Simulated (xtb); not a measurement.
xtb input:

```bash
xtb mol.xyz --gfn 2 --ohess tight --chrg -1 --uhf 0
```
mol.xyz:
```
5

Si     0.43864798     0.10172106    -0.00809311
O      0.42104222     1.65330467    -0.02380945
O      1.82593554    -0.73906107     0.03158618
O     -0.95386949    -0.79644188    -0.02996463
H     -1.68034798    -0.21375778     0.01082819
```

Problem. Predict the final energy.

Solution. -14.80418 Eh (GFN2-xTB).
